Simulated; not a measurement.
Q: Species: Ac32+. Configuration: [Kr] 4d10 4f11. Method: Dirac Kohn-Sham, relativistic LDA (MacDonald-Vosko exchange, VWN5 correlation), spin-unpolarised, spherical densities, finite nucleus; open shells fill j = l - 1/2 first; Fermi nuclear charge, rms radius 5.6697 fm; computed with a radial shooting solver on a logarithmic mesh with Libxc functionals.

Spin-orbit splittings of the eigenvalues, e(l+1/2) - e(l-1/2), with zeta = 2 splitting/(2l+1) and mean radii in bohr:

shell  occ.  splitting (eV)  zeta (eV)  <r> j=l-1/2  <r> j=l+1/2
2p        6            3203       2135      0.04854      0.05829
3p        6               ?          ?       0.1457       0.1632
3d       10           153.2      61.27       0.1408       0.1460
4p        6           199.5      133.0       0.3300       0.3623
4d       10           38.60      15.44       0.3562       0.3655
4f       11           10.50      3.000       0.3462       0.3504
5p        0           67.92      45.28       0.6360       0.6808

Estimate the 3p splitting.

A: 735.7 eV (zeta = 490.5 eV).

Run time: the calculation behind this needed 0.11 s on one thread (processor not recorded).
